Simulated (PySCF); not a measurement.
# Shifts of the heteroatoms

Structure with atom numbers: `[CH3:1][N:2]([SiH3:3])[C@:4]12[CH2:5][C@H:6]1[CH2:7]2` (H(Xn): hydrogen on atom n). Ha(C7) is cis to C5 on the ring; Ha(C5) is cis to C7 on the ring; Hb(C7) is trans to C5 on the ring; Hb(C5) is trans to C7 on the ring.

PySCF calculation with geometry from GFN2-xTB and shieldings: GIAO PBE0/pcSseg-1; non-relativistic, gas phase, a single conformation, rapidly exchanging positions averaged.

(1) Where does 29Si resonate?

(2) Predict the 15N NMR data.

## Answers

(1) 
| atoms | environment | σ (ppm) | δ (ppm) |
| --- | --- | --- | --- |
| Si3 | silicon bonded to N, 3 H | 402.7 | -51.0 |

Shieldings were converted by a linear fit to measured shifts: 29Si (scatter 8.9 ppm rms, 25.8 ppm with the 6 outliers that the fit left out vs TMS, solution or neat liquid). A few per cent of atoms miss by over 2 rms, more outside the fitted compound classes.

On a 600 MHz spectrometer 29Si resonates near 119.2 MHz, so 1 ppm is 119.2 Hz.

(2) 
| atoms | environment | σ (ppm) | δ (ppm) |
| --- | --- | --- | --- |
| N2 | nitrogen bonded to 2 C, Si | 265.8 | -393.0 |

Shieldings were converted by a linear fit to measured shifts: 15N: δ = -148.07 − 0.921σ (rms 6.3 ppm, 71 shifts vs CH3NO2, solution or neat liquid). A few per cent of atoms miss by over 2 rms, more outside the fitted compound classes.

On a 400 MHz spectrometer 15N resonates near 40.5 MHz, so 1 ppm is 40.5 Hz.

The PBE0/pcSseg-1 NMR shielding run behind this (18 atoms in its input) needed 52 s of wall time on one thread of Arm Neoverse N1, with a peak memory of 0.82 GiB. The host was shared with other jobs, which can slow a run.
